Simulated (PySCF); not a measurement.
C3H9BO.
SMILES with atom numbers: `[CH3:1][B:2]([CH3:3])[CH2:4][OH:5]` (hydrogens: H6, H7, H8 on C1; H9, H10, H11 on C3; H12, H13 on C4; H14 on O5)

The calculation used PySCF, PBE0-D3(BJ)/def2-SVP geometry optimisation, gas phase.

(1) List the bond lengths, angles and torsions at this level.

Results:

(1) 
```
                  bond  length (Å)   order
          C1–B2, B2–C3       1.569  single
                 B2–C4       1.574  single
                 C4–O5       1.405  single
C1–H6 and 5 like bonds       1.103  single
        C4–H12, C4–H13       1.115  single
                O5–H14       0.961  single
```

Bonds in one row agree within 0.01 Å and their mean is given. Orders are formal, as drawn. A selection of angles:
```
     angle  degrees
  B2–C1–H6    108.7
  B2–C1–H8    115.7
  H6–C1–H7    104.9
  H6–C1–H8    108.2
  H7–C1–H8    108.6
  C1–B2–C3    122.0
  C1–B2–C4    118.5
 B2–C3–H10    106.8
 B2–C3–H11    110.7
H10–C3–H11    104.2
  B2–C4–O5    113.6
 B2–C4–H12    106.7
 B2–C4–H13    106.3
 O5–C4–H12    112.7
H12–C4–H13    104.2
 C4–O5–H14    108.8
```

Torsions: C1–B2–C4–O5 179° (antiperiplanar); H14–O5–C4–B2 -178° (antiperiplanar). The mirror-image conformer, all signs reversed, is as good.

Of the pairs four or more bonds apart, O5···H11 is among the closest relative to their van der Waals radii: 2.66 Å, 98 % of the sum of Bondi's values. B2 (three-coordinate boron) is planar (angles 122.0°, 119.4° and 118.5°, sum 360.0°, 0.01 Å off the plane of its three neighbours). O5 (alcohol oxygen) is bent (angle 108.8°). The 5 heavy atoms lie in one plane (0.007 Å rms).

PBE0-D3(BJ)/def2-SVP frequencies: not computed here. One conformer, not necessarily the lowest (C1–B2–C4–O5 179°, B2–C4–O5–H -178°).

The PBE0-D3(BJ)/def2-SVP geometry optimisation behind this (14 atoms in its input) took 26 s on one thread of Arm Neoverse V1, with a peak memory of 0.47 GiB. The host was shared, so the time is rough.
